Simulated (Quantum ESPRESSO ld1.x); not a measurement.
Values are calculated unless marked as measured or tabulated.
Species: the francium ion Fr3+. Configuration: [Hg] 6p4. Level of theory: scalar-relativistic Kohn-Sham, LDA (Slater exchange, VWN5 correlation), spin-polarised, spherical densities, point nucleus; open shells are filled with parallel spins first (ld1.x of Quantum ESPRESSO 7.5).

X-ray form factor f0, the Fourier transform of the density (f0(0) = 84):

sin(theta)/lambda (1/angstrom)  f0 (electrons)
0.05                                    83.099
0.1                                     80.611
0.15                                    77.061
0.2                                     73.038
0.25                                    68.985
0.3                                     65.138
0.4                                     58.273
0.5                                     52.363
0.6                                     47.241
0.8                                     39.038
1                                       32.843
1.25                                    26.765
1.5                                     22.060
2                                       16.292

Run time: the calculation behind this needed 0.98 s of wall time on one thread (processor not recorded).
